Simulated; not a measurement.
C2H5F3OSn, SMILES `FC(F)(F)C[O][SnH3]`. Total charge 0; spin multiplicity 1. Sn: def2 effective core potential.

```xyz
12

F     1.6670    2.4510    0.3898
C     0.4716    1.9191    0.0864
F     0.1236    2.3716   -1.1198
F    -0.4144    2.3914    0.9657
C     0.5629    0.4073    0.1245
O    -0.6739   -0.1315   -0.1910
Sn   -0.9540   -2.0871   -0.2001
H     1.3549    0.1281   -0.5863
H     0.9096    0.1454    1.1353
H     0.1244   -2.7258   -1.3582
H    -2.5889   -2.2353   -0.6195
H    -0.5828   -2.6340    1.3732
```

(1) List the harmonic frequencies (cm⁻¹, unscaled) at PBE0-D4/def2-TZVP. (Estimate.)

Results:

(1) Computed: 14, 61, 102, 127, 168, 345, 355, 497, 502, 538, 548, 610, 686, 695, 707, 728, 861, 984, 1172, 1189, 1197, 1304, 1323, 1448, 1490, 1951, 1952, 2002, 2990, 3031.

Wall times of runs on this molecule (12 atoms): PBE0-D4/def2-TZVP relaxation, 57 s; PBE0-D4/def2-TZVP vibrational analysis, 6.6 min. They ran on 4 threads of Arm Neoverse V1. The hosts were shared, so the times are rough. The program was a development build.
